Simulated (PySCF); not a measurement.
Geometries of 3 isomers of C4H8O3, from PBE0-D3(BJ)/def2-SVP geometry optimisation, gas phase (PySCF). One conformer each, no zero-point energy, no frequencies.

Question: Which isomer lies lowest at this level?
A.
```xyz
15
angstrom
C     -1.914    1.189    0.788
C     -1.760   -0.244    0.332
O     -0.456   -0.752    0.610
C      0.496   -0.416   -0.251
O      0.348    0.232   -1.255
O      1.648   -0.923    0.175
C      2.766   -0.657   -0.649
H     -2.950    1.523    0.631
H     -1.251    1.852    0.213
H     -1.678    1.287    1.858
H     -1.959   -0.337   -0.747
H     -2.439   -0.913    0.877
H      2.614   -1.056   -1.663
H      3.621   -1.151   -0.173
H      2.951    0.425   -0.727
```
B.
```xyz
15
angstrom
C     -2.177    0.776   -0.528
C     -1.047   -0.116   -0.082
O     -0.083   -0.164   -1.105
C      1.041   -0.909   -0.800
C      2.039   -0.259    0.143
O      2.960   -0.851    0.639
O      1.813    1.042    0.338
H     -2.969    0.810    0.235
H     -1.811    1.799   -0.700
H     -2.612    0.405   -1.468
H     -1.416   -1.141    0.133
H     -0.600    0.271    0.854
H      0.802   -1.902   -0.370
H      1.588   -1.096   -1.739
H      2.512    1.349    0.936
```
C.
```xyz
15
angstrom
C     -2.634   -0.501    0.030
O     -1.410   -0.230   -0.576
C     -0.368   -0.071    0.339
C      0.898    0.222   -0.432
C      2.092    0.380    0.463
O      2.069    0.360    1.666
O      3.222    0.557   -0.234
H     -2.609   -1.444    0.611
H     -2.946    0.311    0.717
H     -3.390   -0.598   -0.762
H     -0.578    0.753    1.050
H     -0.231   -0.983    0.956
H      1.101   -0.574   -1.165
H      0.782    1.145   -1.024
H      3.932    0.657    0.418
```

Answer: A. That is `CCOC(=O)OC` (ethyl methyl carbonate), 7.4 kcal/mol below the next.

```
    SMILES                        atoms numbered as above      E (Eh)  relative (kcal/mol)  relative (kJ/mol)  dipole (D)
CCOC(=O)OC   [CH3:1][CH2:2][O:3][C:4](=[O:5])[O:6][CH3:7]  -382.22910                  0.0                0.0        0.34
COCCC(=O)O  [CH3:1][O:2][CH2:3][CH2:4][C:5](=[O:6])[OH:7]  -382.21733                  7.4               30.9        0.38
CCOCC(=O)O  [CH3:1][CH2:2][O:3][CH2:4][C:5](=[O:6])[OH:7]  -382.21651                  7.9               33.1        1.44
```

As drawn, the highest has an O–H bond, which the lowest lacks.

Time and hardware: 3 timed runs behind this (PBE0-D3(BJ)/def2-SVP geometry optimisation; inputs of 15 atoms) needed 63 s to 2 min of wall time each, on one thread (processor not recorded).
